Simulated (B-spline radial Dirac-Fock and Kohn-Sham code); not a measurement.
# Fm 6p1/2: cross section and angular parameters

System: the Fm atom in the configuration [Rn] 5f12 7s2; threshold 40.70 eV (orbital energy of the model). Calculated with a radial B-spline solver, using Dirac-Hartree-Slater photoionisation with a Latter tail; cross sections with all multipoles, angular parameters from the dipole term and its interference with E2.

The run's input, task.json:

```json
{"items": [{
  "Z": 100,
  "q": 0,
  "cfg": [[1, 0, 2], [2, 0, 2], [2, 1, 6], [3, 0, 2], [3, 1, 6], [3, 2, 10], [4, 0, 2], [4, 1, 6], [4, 2, 10], [4, 3, 14], [5, 0, 2], [5, 1, 6], [5, 2, 10], [5, 3, 12], [6, 0, 2], [6, 1, 6], [7, 0, 2]],
  "A": 257,
  "rrms": 5.8852,
  "do": "xps",
  "hv": [59.1, 60, 68.6, 99.4, 121.0, 204.0, 255.0, 264.0, 374.0, 461.0, 516.0, 579.0, 664.0, 800, 918.0, 1486.9, 1840.0, 2000, 2180.0, 2984.4, 3920.0, 3930.0, 4000, 4330.0, 6000, 6690.0, 8047.8, 9930.0, 10800.0, 12300.0]
}]}
```

Launch: `python xray2_run.py task.json out`

For linearly polarised light dσ/dΩ = σ/(4π) [1 + β P₂(cos θ) + (δ + γ cos²θ) sin θ cos φ], with θ from the polarisation vector and φ the angle between the beam and the projection of the electron momentum on the plane normal to the polarisation.

```
hν (eV)  σ (kb)      β      γ       δ
   59.1    2870  1.846  0.022  -0.002
     60    2740  1.851  0.027  -0.002
   68.6    1810  1.871  0.078  -0.002
   99.4     583  1.768  0.235  -0.005
    121     326  1.635  0.299  -0.005
    204    69.8  1.043  0.310   0.009
    255    37.3  0.704  0.226   0.022
    264    33.9  0.650  0.209   0.024
    374    13.8  0.155  0.047   0.047
    461    8.68  0.008  0.022   0.053
    516    6.97  0.002  0.052   0.053
    579    5.69  0.051  0.115   0.049
    664    4.60  0.171  0.224   0.041
    800    3.57  0.404  0.400   0.027
    918    3.01  0.596  0.524   0.016
 1486.9    1.76  1.186  0.742  -0.013
   1840    1.38  1.366  0.710  -0.019
   2000    1.25  1.424  0.679  -0.021
   2180    1.13  1.476  0.638  -0.021
 2984.4   0.754  1.615  0.437  -0.022
   3920   0.519  1.684  0.247  -0.020
   3930   0.517  1.684  0.245  -0.020
   4000   0.504  1.687  0.233  -0.020
   4330   0.450  1.700  0.184  -0.019
   6000   0.274  1.726  0.037  -0.017
   6690   0.230  1.727  0.016  -0.017
 8047.8   0.169  1.722  0.020  -0.016
   9930       ?      ?      ?       ?
  10800   0.100  1.699  0.135  -0.014
  12300  0.0786  1.685  0.231  -0.013
```

Task: Give the values at 9930 eV.

Result: σ = 0.117 kb, β = 1.708, γ = 0.088, δ = -0.015.
